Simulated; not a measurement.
Values are calculated unless marked as measured or tabulated.
Task: Lr XCVI, configuration [He] 2s2 2p4. Level of theory: scalar-relativistic Kohn-Sham, r2SCAN, spin-polarised, spherical densities, finite nucleus; open shells are filled with parallel spins first (spin-orbit coupling, left out, can overturn this in heavy ions); meta-GGA in the generalised Kohn-Sham scheme; Fermi nuclear charge, rms radius 5.95 fm (estimated from 0.836 A^(1/3) + 0.57 fm) (a radial shooting solver on a logarithmic mesh with Libxc functionals). Some entries of the table are withheld. Estimate them.

| orbital | occ. | eigenvalue (hartree) | r(max) (bohr) | <1/r> (bohr^-1) |
|---|---|---|---|---|
| 1s up | 1 | -6096.921 | 0.006485 | 153.2 |
| 1s down | 1 | -6094.355 | 0.006484 | 153.3 |
| 2s up | 1 | -1513.232 | 0.03970 | (1) |
| 2s down | 1 | -1509.339 | 0.03972 | (2) |
| 2p up | 3 | -1283.970 | 0.03502 | 28.64 |
| 2p down | 1 | -1279.489 | 0.03507 | 28.60 |

Result: 
(1) 2s up <1/r> (bohr^-1): 36.94
(2) 2s down <1/r> (bohr^-1): 36.89

The run behind this took 0.06 s (wall time) on one thread (processor not recorded).
